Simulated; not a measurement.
Correlation energies from several functionals, in hartree. Species: He+ 1s1; Sb [Kr] 4d10 5s2 5p3. Method: non-relativistic Kohn-Sham, PBE, spin-polarised, spherical densities, point nucleus; computed with a radial shooting solver on a logarithmic mesh with Libxc functionals. Every spin shell is full or empty, so the densities are truly spherical. Functionals are evaluated on that one density, not self-consistently.

| functional | He+ | Sb |
|---|---|---|
| PW92 | -0.029360 | -4.8336 |
| VWN5 | -0.029302 | -4.8551 |
| PZ | -0.029483 | -4.8305 |
| Wigner | 0 | -2.6493 |
| Chachiyo | -0.029135 | -4.7689 |
| P86 | 0.0024122 | -3.0653 |
| OP (B88) | 0 | -2.4749 |
| revTPSS | 0 | -2.7364 |

Of two timed runs behind this, the shorter took 0.05 s of wall time and the longer 0.2 s, on one thread (processor not recorded).
